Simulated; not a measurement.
Program: an electronic-structure code.

Input file:

```yaml
crystal:
  periodic: [false, false, false]
  atoms:
    - { symbol: In, position_ang: [-2.321788, -0.994475, -1.013481] }
    - { symbol: Si, position_ang: [0.77626, -0.056568, 1.063284] }
    - { symbol: "N", position_ang: [0.234225, -0.240129, -0.619345] }
    - { symbol: H, position_ang: [-0.115992, 0.633165, -1.062583] }
    - { symbol: Cl, position_ang: [-2.191232, 1.421724, -1.754313] }
    - { symbol: H, position_ang: [-0.397407, 0.466527, 1.839461] }
    - { symbol: H, position_ang: [1.943726, 0.879574, 1.241763] }
    - { symbol: H, position_ang: [1.167997, -1.418842, 1.560379] }
    - { symbol: H, position_ang: [0.904109, -0.691077, -1.255262] }
basis:
  gaussian: { orbitals: def2-SVP }
hamiltonian:
  xc: pbe
  dispersion: d4
neb:
  order_check: false
  images: 7
  f_tol: 0.05
  max_iterations: 8
  max_displacement: 0.5
  optimiser: fire
  final_atoms:
    - { symbol: In, position_ang: [-2.321788, -0.994475, -1.013481] }
    - { symbol: Si, position_ang: [0.77626, -0.056568, 1.063284] }
    - { symbol: "N", position_ang: [0.234225, -0.240129, -0.619345] }
    - { symbol: H, position_ang: [-0.115992, 0.633165, -1.062583] }
    - { symbol: Cl, position_ang: [-2.191232, 1.421724, -1.754313] }
    - { symbol: H, position_ang: [-0.397407, 0.466527, 1.839461] }
    - { symbol: H, position_ang: [1.943726, 0.879574, 1.241763] }
    - { symbol: H, position_ang: [1.167997, -1.418842, 1.560379] }
    - { symbol: H, position_ang: [0.904109, -0.691077, -1.255262] }
  initial_path: idpp
```

Launched with:

```bash
$ dft run input.yaml --threads 2 --pin off --max-ram 3072MiB --backend cpu --events-out ev --progress --plain --runs-dir out
```

Task: What happens when this is run?

Result: The input was rejected before any iteration.

```
Error: invalid value for `neb.final_atoms`: is identical to crystal.atoms — the two endpoints must differ for a path to exist
```

The PBE-D4/def2-SVP path search behind this (9 atoms in its input) lasted 0.02 s of wall time on 2 threads of Intel Xeon Platinum 8488C (Sapphire Rapids). The host was shared with other jobs. The program was a development build.
